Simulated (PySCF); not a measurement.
Species: C2H9AsSi.
Atom-mapped SMILES: `[CH3:1][SiH2:2][AsH:3][CH3:4]` (hydrogens: H5, H6, H7 on C1; H8, H9 on Si2; H10 on As3; H11, H12, H13 on C4)

Structure used (PBE0-D3(BJ)/def2-SVP), in Å, numbered top down from 1:
```xyz
13
C2H9AsSi angstrom
C     -1.9082    0.5819   -0.5866
Si    -0.8553   -0.9257   -0.1814
As     1.2677   -0.6761   -1.2029
C      1.9612    0.6636    0.0830
H     -1.4535    1.4971   -0.1770
H     -2.9186    0.4841   -0.1609
H     -2.0029    0.7034   -1.6765
H     -0.7228   -1.0717    1.3051
H     -1.4937   -2.1687   -0.7190
H      1.8347   -1.8980   -0.4841
H      3.0467    0.7610   -0.0597
H      1.7540    0.3984    1.1285
H      1.4965    1.6345   -0.1407
```

Jobs on this species (13 atoms, 68 electrons) with PySCF (density fitting). Hardware of each: AMD EPYC 9R45, one thread, shared host. Times come from a shared host and carry two figures at best. Peak memory is the resident size of the whole Python process, interpreter and libraries included.

```csv
level and settings,work,basis functions,SCF cycles,wall time,peak memory
"delta-SCF UKS HF, pcX-2 on the ionised atom, pcseg-1 elsewhere, spin-free X2C","ΔSCF core ionisation, 4 holes",160,?,?,?
"delta-SCF UKS SCAN, pcX-2 on the ionised atom, pcseg-1 elsewhere, non-relativistic","ΔSCF core ionisation, 4 holes",160,58,9.9 s,0.56 GiB
"delta-SCF UKS SCAN, def2-TZVP on the ionised atom, pcseg-1 elsewhere, spin-free X2C","ΔSCF core ionisation, 4 holes",137,57,9.6 s,0.56 GiB
"delta-SCF UKS SCAN, pcX-2 on the ionised atom, pcseg-1 elsewhere, spin-free X2C","ΔSCF core ionisation, 4 holes",160,59,10 s,0.52 GiB
"PBE0-D3(BJ)/def2-SVP, grid level 1",geometry optimisation from a GFN2-xTB start shaken at random,123,40,21 s,0.52 GiB
"delta-SCF UKS B3LYP, pcX-2 on the ionised atom, pcseg-1 elsewhere, spin-free X2C","ΔSCF core ionisation, 4 holes",160,53,14 s,0.64 GiB
"delta-SCF UKS SCAN, pcX-1 on the ionised atom, pcseg-1 elsewhere, spin-free X2C","ΔSCF core ionisation, 4 holes",140,59,8.7 s,0.56 GiB
"delta-SCF UKS PBE0, pcX-2 on the ionised atom, pcseg-1 elsewhere, spin-free X2C","ΔSCF core ionisation, 4 holes",160,52,14 s,0.66 GiB
"delta-SCF UKS PBE, pcX-2 on the ionised atom, pcseg-1 elsewhere, spin-free X2C","ΔSCF core ionisation, 4 holes",160,58,6.9 s,0.52 GiB
```

Problem. Fill in the missing figures.

Solution. 
- delta-SCF UKS HF, pcX-2 on the ionised atom, pcseg-1 elsewhere, spin-free X2C; ΔSCF core ionisation, 4 holes: 8.7 s, 0.56 GiB, 52 SCF cycles

Problem. What do all jobs in the table cost together?

Solution. About 1.7 min; the longest takes about 20 % of that, and about 3 times as long as the shortest.
